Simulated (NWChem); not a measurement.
System: Al2H4O4Br2; SMILES of its parts [OH][Al]([OH])[Br].[OH][Al]([OH])[Br]

```xyz
12

Al     1.6890    -0.0574     0.1455
Al    -1.6879     0.0535    -0.1590
Br     0.0551     1.7633    -0.0049
O      2.2901    -0.1132     1.7315
H      3.2231    -0.0326     1.9368
O      2.7327    -0.0622    -1.1895
H      2.5185    -0.0111    -2.1209
Br    -0.0536    -1.7639    -0.0099
O     -2.7310     0.0747     1.1759
H     -2.5178     0.0460     2.1083
O     -2.2906     0.0851    -1.7452
H     -3.2285     0.0852    -1.9439
```
Atoms are numbered in this order, from 1.

Results from NWChem. STO-3G and 3-21G are far too small for this property and stand as cheap habits. Structure relaxed at the PBE0/def2-SVP level. Not confirmed as a minimum by frequencies. Field at 589 nm.

Task: What does the run give for B3LYP/STO-3G? Quantities: isotropic polarisability (bohr³); anisotropy (bohr³).

Result: 
```yaml
isotropic polarisability (bohr³): 45.1
anisotropy (bohr³): 22.9
```
